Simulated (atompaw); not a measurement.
Which change was made? (At, PAW (atompaw))

atompaw 4.2.0.5 input, output lines left out:

```
At 85
GGA-PBE scalarrelativistic loggrid 2001 logderivrange -5 5 251
6 6 5 4 0 0
6 1 5
0 0 0
c
c
c
c
c
v
c
c
c
c
v
c
c
v
c
2
2.50 2.40 1.90 1.60
y
1.55
n
y
2.3
n
y
-1.65
n
custom rrkj vanderbiltortho besselshape
bessel
1.90
1.90
2.50
2.50
1.95
1.95
```

Cutoffs, loose and tight: the cutoffs (Ry, on a coarse ladder) from which the occupation-weighted sum of valence levels, in a spherical-Bessel basis at the reference potential, stays within 10 and 1 mRy of its value at 400 Ry. They see the waves, projectors and local potential, not the compensation charge or the core.

The base gives: outcome: generated; cutoff, loose: 35 Ry; cutoff, tight: 50 Ry; bound ghosts: none.

**Question.** After one change the result is: outcome: failed: atompaw: The overlap operator has at least one negative eigenvalue!. Which change was it?
A. wave 6s channel at 1.55 Ry: rc 1.90 bohr becomes 6s channel at 1.55 Ry: rc 1.30 bohr
B. core [Xe] 4f14 5d10, valence charge 7; reference 6s2 6p5; waves now 6s (bound): rc 2.00 bohr; 6s channel at -1 Ry: rc 2.00 bohr; 6p (bound): rc 2.00 bohr; 6p channel at 0.45 Ry: rc 2.00 bohr; local potential bessel scheme, radius 1.40 bohr; core correction smooth core density matched at 1.30 bohr; augmentation besselshape compensation charge, radius 1.70 bohr; PAW radius 2.00 bohr; waves and projectors: custom rrkj vanderbiltortho
C. augmentation besselshape compensation charge, radius 2.40 bohr; PAW radius 2.50 bohr; waves and projectors: custom polynom vanderbiltortho

**Answer.** A. The others give: core [Xe] 4f14 5d10, valence charge 7; reference 6s2 6p5; waves now 6s (bound): rc 2.00 bohr; 6s channel at -1 Ry: rc 2.00 bohr; 6p (bound): rc 2.00 bohr; 6p channel at 0.45 Ry: rc 2.00 bohr; local potential bessel scheme, radius 1.40 bohr; core correction smooth core density matched at 1.30 bohr; augmentation besselshape compensation charge, radius 1.70 bohr; PAW radius 2.00 bohr; waves and projectors: custom rrkj vanderbiltortho → outcome: generated; cutoff, loose: 12 Ry; cutoff, tight: 25 Ry; bound ghosts: d | augmentation besselshape compensation charge, radius 2.40 bohr; PAW radius 2.50 bohr; waves and projectors: custom polynom vanderbiltortho → outcome: generated; cutoff, loose: 45 Ry; cutoff, tight: 70 Ry; bound ghosts: none.

Cost: 4 timed runs behind this (1 unconverged or failed) lasted 6.8 to 8.1 s of wall time each, on one thread (processor not recorded).
